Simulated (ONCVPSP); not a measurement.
Scattering properties, ONCV potential for neptunium (Np)

neptunium, optimised norm-conserving Vanderbilt (ONCV), made with ONCVPSP 4.0.1 (LDA (Perdew-Wang 92), fully relativistic). Core [Xe] 4f14 5d10, reference 5f4 6s2 6p6 6d1 (charge +2). Waves: 6s: rc 2.30 bohr, ncon 3, nbas 6, qcut 6.1 1/bohr, 2 projectors, debl 0.5 Ha; 6p: rc 2.90 bohr, ncon 5, nbas 8, qcut 4.7 1/bohr, 3 projectors, debl 3 Ha; 6d: rc 3.20 bohr, ncon 4, nbas 8, qcut 5.8 1/bohr, 2 projectors, debl 3.6 Ha; 5f: rc 1.30 bohr, ncon 3, nbas 8, qcut 8.1 1/bohr, 3 projectors, debl 2.7 Ha. Local part: polynomial inside 0.85 bohr (lpopt 5, dvloc0 0 Ha). Core correction: Teter function, fcfact 3.5, rcfact 1.1.

Open shells are filled in proportion to 2j + 1.

In the s channel the program set the typed energies aside and used -2.326, 0.050 Ha. In the p channel the program set the typed energies aside and used -1.288, 0.050, 3.050 Ha (j = l + 1/2; the other j can differ).

The phase is arctan(r·R′/R) of the radial function R(r), unwrapped; energies in Ha, scanned from -4 to 5 Ha. A pole is an energy at which the radial function vanishes at the test radius. The pseudo phase is shifted by a multiple of π to meet the all-electron one at the reference energy, and phase errors are pseudo minus all-electron; the curves can meet again beyond the range given. Levels narrower than the energy grid can be missing from the lists of poles. Where the grid stepped over a known ghost or core level, its pole and its step of π were put in at the level’s energy.

```json
{"channel": "s", "radius (bohr)": "2.33", "reference energy (Ha)": "-2.33", "poles, all-electron": "-2.10, 3.04", "poles, pseudo": "-2.10, 1.90, 3.21", "unbroken range about the reference energy with phases within 0.05 rad": "below 1.8", "phase error 1 Ha above the reference energy (rad)": "-0.000"}
{"channel": "p3/2", "radius (bohr)": "2.95", "reference energy (Ha)": "-1.29", "poles, all-electron": "-1.14, 1.90", "poles, pseudo": "-1.14, 1.90", "unbroken range about the reference energy with phases within 0.05 rad": "the whole range", "phase error 1 Ha above the reference energy (rad)": "-0.000"}
{"channel": "p1/2", "radius (bohr)": "2.95", "reference energy (Ha)": "-1.65", "poles, all-electron": "-1.57, 1.38", "poles, pseudo": "-1.57, 1.38", "unbroken range about the reference energy with phases within 0.05 rad": "the whole range", "phase error 1 Ha above the reference energy (rad)": "-0.000"}
{"channel": "d5/2", "radius (bohr)": "3.24", "reference energy (Ha)": "-0.52", "poles, all-electron": "-0.18, 2.32", "poles, pseudo": "-3.03, -0.18, 2.32", "unbroken range about the reference energy with phases within 0.05 rad": "-3.0 to 3.9", "phase error 1 Ha above the reference energy (rad)": "-0.007"}
{"channel": "d3/2", "radius (bohr)": "3.24", "reference energy (Ha)": "-0.55", "poles, all-electron": "-0.25, 2.21", "poles, pseudo": "-2.54, -0.25, 2.21", "unbroken range about the reference energy with phases within 0.05 rad": "-2.5 to 3.8", "phase error 1 Ha above the reference energy (rad)": "-0.009"}
{"channel": "f7/2", "radius (bohr)": "1.32", "reference energy (Ha)": "-0.63", "poles, all-electron": "1.78", "poles, pseudo": "1.78", "unbroken range about the reference energy with phases within 0.05 rad": "the whole range", "phase error 1 Ha above the reference energy (rad)": "-0.000"}
{"channel": "f5/2", "radius (bohr)": "1.32", "reference energy (Ha)": "-0.67", "poles, all-electron": "1.65", "poles, pseudo": "1.65", "unbroken range about the reference energy with phases within 0.05 rad": "the whole range", "phase error 1 Ha above the reference energy (rad)": "-0.000"}
```

Note: ghosts flagged at negative energy: s at -661.8 eV, p3/2 at -233.4 eV, d5/2 at -82.5 eV, p1/2 at -172.8 eV, d3/2 at -69.0 eV; GHOST(+) flagged for s at 54.8 eV. A true bound ghost makes a file unfit for plane-wave use.

Phases in the d3/2 channel:

```json
{"E (Ha)": "-3.98", "all-electron": "1.437", "pseudo": "4.578"}
{"E (Ha)": "-3.74", "all-electron": "1.431", "pseudo": "4.573"}
{"E (Ha)": "-3.50", "all-electron": "1.425", "pseudo": "4.566"}
{"E (Ha)": "-3.26", "all-electron": "1.417", "pseudo": "4.559"}
{"E (Ha)": "-3.02", "all-electron": "1.408", "pseudo": "4.550"}
{"E (Ha)": "-2.78", "all-electron": "1.398", "pseudo": "4.539"}
{"E (Ha)": "-2.54", "all-electron": "1.385", "pseudo": "4.518"}
{"E (Ha)": "-2.30", "all-electron": "1.370", "pseudo": "1.370"}
{"E (Ha)": "-2.06", "all-electron": "1.350", "pseudo": "1.350"}
{"E (Ha)": "-1.82", "all-electron": "1.322", "pseudo": "1.322"}
{"E (Ha)": "-1.58", "all-electron": "1.282", "pseudo": "1.282"}
{"E (Ha)": "-1.34", "all-electron": "1.216", "pseudo": "1.216"}
{"E (Ha)": "-1.10", "all-electron": "1.078", "pseudo": "1.078"}
{"E (Ha)": "-0.86", "all-electron": "0.608", "pseudo": "0.607"}
{"E (Ha)": "-0.62", "all-electron": "-0.946", "pseudo": "-0.947"}
{"E (Ha)": "-0.38", "all-electron": "-1.462", "pseudo": "-1.462"}
{"E (Ha)": "-0.14", "all-electron": "-1.637", "pseudo": "-1.637"}
{"E (Ha)": "0.10", "all-electron": "-1.772", "pseudo": "-1.773"}
{"E (Ha)": "0.34", "all-electron": "-1.977", "pseudo": "-1.981"}
{"E (Ha)": "0.58", "all-electron": "-2.593", "pseudo": "-2.615"}
{"E (Ha)": "0.82", "all-electron": "-3.927", "pseudo": "-3.945"}
{"E (Ha)": "1.06", "all-electron": "-4.372", "pseudo": "-4.377"}
{"E (Ha)": "1.30", "all-electron": "-4.522", "pseudo": "-4.524"}
{"E (Ha)": "1.54", "all-electron": "-4.599", "pseudo": "-4.600"}
{"E (Ha)": "1.78", "all-electron": "-4.649", "pseudo": "-4.650"}
{"E (Ha)": "2.02", "all-electron": "-4.686", "pseudo": "-4.687"}
{"E (Ha)": "2.26", "all-electron": "-4.718", "pseudo": "-4.719"}
{"E (Ha)": "2.50", "all-electron": "-4.749", "pseudo": "-4.750"}
{"E (Ha)": "2.74", "all-electron": "-4.783", "pseudo": "-4.783"}
{"E (Ha)": "2.98", "all-electron": "-4.826", "pseudo": "-4.826"}
{"E (Ha)": "3.22", "all-electron": "-4.890", "pseudo": "-4.890"}
{"E (Ha)": "3.46", "all-electron": "-5.018", "pseudo": "-5.019"}
{"E (Ha)": "3.70", "all-electron": "-5.434", "pseudo": "-5.455"}
{"E (Ha)": "3.94", "all-electron": "-6.951", "pseudo": "-7.008"}
{"E (Ha)": "4.18", "all-electron": "-7.506", "pseudo": "-7.527"}
{"E (Ha)": "4.42", "all-electron": "-7.654", "pseudo": "-7.667"}
{"E (Ha)": "4.66", "all-electron": "-7.722", "pseudo": "-7.732"}
{"E (Ha)": "4.90", "all-electron": "-7.762", "pseudo": "-7.772"}
```

The phases are scanned on a grid, which can step over a narrow ghost, so a range of agreement may be shorter than given.

Time and hardware: the ONCVPSP run behind this took 15 s on one thread (processor not recorded).
